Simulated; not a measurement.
A geometry optimisation was started from the structure below. GeF2Cl2, start shape: square planar, trans Cl/F, Cl/F.

```xyz
5

Ge    -0.0928    -0.0928     0.0000
Cl     2.1972    -0.0928     0.0000
Cl    -0.0928     2.1972     0.0000
F     -1.9187    -0.0928     0.0000
F     -0.0928    -1.9187     0.0000
```
Charge 0, spin multiplicity 1.

Level of theory: PBE0/def2-TZVP, restricted as run.

After 6 energy evaluations the energy has fallen by 13.2 kcal/mol and the intended bonds are there, in a shape that is square planar, trans Cl/F, Cl/F. The end point (C2v): first-order saddle, 153i cm⁻¹. The lowest imaginary mode moves mainly F4, F5. The symmetry of the start probably held the run here.
Followed downhill from there, the structure relaxes by a further 47.8 kcal/mol and now the bonds are those of the previous point, in a shape that is tetrahedral (now against before: Cl–Ge 2.10 against 2.15 Å; sorted bond angles differing by up to 68°). The end point (C2v): minimum.

Final distances Ge1–Cl2 2.097 Å, Ge1–Cl3 2.097 Å, Ge1–F4 1.705 Å, Ge1–F5 1.705 Å; angles at Ge1 106, 109, 109, 109, 109, 113°.

Bonds are judged by distance (1.2 times the sum of covalent radii, 1.32 for bridging hydrogen, 1.5 where pieces are held stiffly; atoms across a flat four-ring of two O, N, S or halogen bridges, and doubly bridged s-block atoms, are not joined).
